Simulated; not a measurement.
Reactions of CH$_{8}$ClNSi$_{2}$ (`NC[SiH2][SiH2]Cl`).

Isolated molecules relaxed with PBE0-D4/def2-TZVP; ΔE leaves out vibrations. CCSD(T)/CBS adds triple-zeta CCSD(T) − MP2 to the extrapolated MP2 energy (def2 sets, frozen cores). This one scheme is used for every species. DFT in def2-TZVPP. For Se outer-core shells are correlated without core-valence functions, which leaves a few kJ/mol of doubt a bond. Scalar relativity is left out up to krypton. Each species was taken in one conformer, which may not be the lowest. Close contacts that the SMILES don't draw, and that count in the energies: Cl···B 2.28 Å in `B[SiH2][SiH2]Cl`.

```tsv
reaction	r2SCAN-D4 (eV)	ωB97M-V (eV)
`NC[SiH2][SiH2]Cl` + PH₃ → `NC[SiH2]P` + `[SiH3]Cl`	-0.21	-0.23
`NC[SiH2][SiH2]Cl` + NH₃ → `NC[SiH2]N` + `[SiH3]Cl`	-0.47	-0.57
`NC[SiH2][SiH2]Cl` → `NC[SiH3]` + `[SiH]Cl`	2.21	1.91
`NC[SiH2][SiH2]Cl` + H₂ → `[SiH3][SiH2]Cl` + CH₃NH₂	-0.32	-0.33
`NC[SiH2][SiH2]Cl` → `C[SiH2]N[SiH2]Cl`	-2.25	-2.32
`NC[SiH2][SiH2]Cl` + `BN` → `B[SiH2][SiH2]Cl` + `NCN`	2.13	2.19
`NC[SiH2][SiH2]Cl` + `N[SiH3]` → `[SiH3]N[SiH2]Cl` + `NC[SiH3]`	-0.71	-0.80
`NC[SiH2][SiH2]Cl` + CH₃OH → `CO[SiH2][SiH2]Cl` + CH₃NH₂	-0.97	-0.97
`NC[SiH2][SiH2]Cl` → `CN([SiH3])[SiH2]Cl`	-1.31	-1.40
`NC[SiH2][SiH2]Cl` + H₂Se → `NC[SeH]` + `[SiH3][SiH2]Cl`	0.32	0.35
```

Problem. Give the CCSD(T)/CBS values in the same order. (Estimate.)

Solution. The calculation gave: -0.22, -0.51, 2.03, -0.34, -2.30, 2.18, -0.77, -0.98, -1.39, 0.32 eV.

Largest T1 diagnostic: 0.013, for `[SiH]Cl`.

Wall-clock times of runs on species here (2 to 13 atoms): PBE0-D4/def2-TZVPP single point (22 runs), 0.05 to 5.5 s each; B97M-V/def2-TZVPP single point (20 runs), 0.15 to 18 s each; PBE0-D4/def2-TZVP relaxation (22 runs), 0.15 to 78 s each; PBE0-D4/def2-TZVP vibrational analysis (20 runs), 0.15 s to 4.1 min each. They ran on 2 to 4 threads of various AMD EPYC, Arm Neoverse and Intel Xeon processors (where recorded). Some hosts were shared, and the program was a development build.
